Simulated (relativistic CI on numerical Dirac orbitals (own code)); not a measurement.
**Radial parameters of Ts⁹⁴⁺**

Computed by Dirac-Coulomb-Breit CI, orbitals from a KLI potential per configuration, QED by a radiative potential, unscaled Slater integrals (own radial code, finite nucleus).

Slater integrals F^k, G^k are unscaled and averaged over j, outside the closed core [Ne]; ζ comes from projecting the Hamiltonian with its Breit term on Σ l·s of the shell.

- 3s²3p⁶3d⁵: F^2(3d,3d) = 1.0525e+06, F^4(3d,3d) = 679170, ζ(3d) = 1.9673e+06 cm⁻¹; <r>(3d) = 0.09665, <r^2>(3d) = 0.01083 (bohr units).
- 3s²3p⁵3d⁶: ζ(3p) = 1.9758e+07, F^2(3d,3d) = 1.052e+06, F^4(3d,3d) = 678840, F^2(3p,3d) = 929690, G^1(3p,3d) = 999440, G^3(3p,3d) = 658400, ζ(3d) = 1.9604e+06 cm⁻¹; <r>(3p) = 0.1025, <r^2>(3p) = 0.01245, <r>(3d) = 0.09668, <r^2>(3d) = 0.01084 (bohr units).
- 3s²3p⁴3d⁷: F^2(3p,3p) = 899360, ζ(3p) = 1.9764e+07, F^2(3d,3d) = 1.0515e+06, F^4(3d,3d) = 678490, F^2(3p,3d) = 929510, G^1(3p,3d) = 999560, G^3(3p,3d) = 658380, ζ(3d) = 1.9535e+06 cm⁻¹; <r>(3p) = 0.1026, <r^2>(3p) = 0.01246, <r>(3d) = 0.09672, <r^2>(3d) = 0.01085 (bohr units).

**Question.** Give the Racah parameters of the d shell in 3s²3p⁶3d⁵.

**Answer.** B = F²/49 − 5F⁴/441 = 13779 cm⁻¹ and C = 35F⁴/441 = 53902 cm⁻¹.

Averages of the first 10 configurations, taken without configuration mixing, which lowers the lowest level and can move excited configurations by several eV; other configurations of the list can lie among them:

| Configuration | Parity | States | Average energy above the lowest level (eV) |
| --- | --- | --- | --- |
| 3s²3p⁶3d⁵ | even | 252 | 1228.2 |
| 3s²3p⁵3d⁶ | odd | 1260 | 3429.6 |
| 3s²3p⁴3d⁷ | even | 1800 | 5646.3 |
| 3s3p⁶3d⁶ | even | 420 | 6336.7 |
| 3p⁶3d⁷ | even | 120 | 11467.6 |
| 3s²3p⁶3d⁴4s | even | 420 | 6078.6 |
| 3s3p⁵3d⁷ | odd | 1440 | 8535.4 |
| 3s²3p⁶3d⁴4p | odd | 1260 | 7194.5 |
| 3s²3p⁶3d⁴4d | even | 2100 | 8059.0 |
| 3s²3p⁵3d⁵4s | odd | 3024 | 8266.1 |

The calculation behind this needed 0.9 s (wall time) on one thread (processor not recorded).
